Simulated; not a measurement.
Reactions of BrF2In, SMILES `[F][In]([F])[Br]`.

Computed with an electronic-structure code on PBE0-D4/def2-TZVP structures; ΔE is electronic, products minus reactants. CCSD(T)/CBS is the MP2 limit (def2-TZVPP, def2-QZVPP) plus CCSD(T) − MP2 in def2-TZVPP, frozen cores. This one scheme is used for every species. Functionals use def2-TZVPP. B3LYP here is the variant with VWN-RPA as its local correlation; programs differ in this. Elements past krypton have def2 core potentials. For Br, Ge, Hf, In outer-core shells are correlated without core-valence functions, which leaves a few kJ/mol of doubt a bond. Scalar relativity is left out up to krypton. One conformer a species, not always the lowest.

```tsv
reaction	CCSD(T)/CBS(def2) (kcal/mol)
`[F][In]([F])[Br]` + `O[SiH3]` → `[F][In]([F])[O][SiH3]` + HBr	21.8
`[F][In]([F])[Br]` + `C#[C][Hf]([Cl])([Cl])[Cl]` → `C#[C][In]([F])[F]` + `[Cl][Hf]([Cl])([Cl])[Br]`	-8.3
`[F][In]([F])[Br]` + `[SiH3][O][AlH][Br]` → `[F][In]([F])[O][SiH3]` + `[Br][AlH][Br]`	21.9
`[F][In]([F])[Br]` + `N[SiH2]C=S` → `[NH2][In]([F])[Br]` + `F[SiH2]C=S`	-12.9
`[F][In]([F])[Br]` + CH₃NH₂ → `C[NH][In]([F])[F]` + HBr	26.7
`[F][In]([F])[Br]` + `C[NH][In]([Cl])[Cl]` → `C[NH][In]([F])[F]` + `[Cl][In]([Cl])[Br]`	0.1
`[F][In]([F])[Br]` + CH₃OH → `C[O][In]([F])[F]` + HBr	?
`[F][In]([F])[Br]` + `CC(C)=CBr` → `[F][In]([Br])[Br]` + `CC(C)=CF`	-12.9
`[F][In]([F])[Br]` + `C[O][In]([OH])[SH]` → `[OH][In]([F])[Br]` + `C[O][In]([F])[SH]`	?
`[F][In]([F])[Br]` + `CC[O][GeH]([CH3])[F]` → `CC[O][In]([F])[F]` + `[CH3][GeH]([F])[Br]`	?
```

Fill in the missing values. (Best estimate.)

The calculation gave: `[F][In]([F])[Br]` + CH₃OH → `C[O][In]([F])[F]` + HBr: +26.4 kcal/mol; `[F][In]([F])[Br]` + `C[O][In]([OH])[SH]` → `[OH][In]([F])[Br]` + `C[O][In]([F])[SH]`: -2.4 kcal/mol; `[F][In]([F])[Br]` + `CC[O][GeH]([CH3])[F]` → `CC[O][In]([F])[F]` + `[CH3][GeH]([F])[Br]`: +15.2 kcal/mol.

Largest T1 diagnostic: 0.017, for `C[O][In]([F])[F]`.

Wall times of runs on species here (2 to 15 atoms): PBE0-D4/def2-TZVPP single point (27 runs), 0.5 to 7.5 s each on 2 to 4 threads, plus one NVIDIA H100 GPU for one of the runs; PBE0-D4/def2-TZVP relaxation (27 runs), 2.5 s to 2.2 min each on 2 to 4 threads, plus one NVIDIA H100 GPU for 2 of the runs; CCSD(T)/def2-QZVPP single point (2 runs), 6.5 to 87 s each on 2 threads; PBE0-D4/def2-TZVP vibrational analysis (24 runs), 3.5 s to 7.5 min each on 2 to 4 threads. They ran on various AMD EPYC, Arm Neoverse and Intel Xeon processors (where recorded). Some hosts and some GPUs were shared, and the program was a development build.
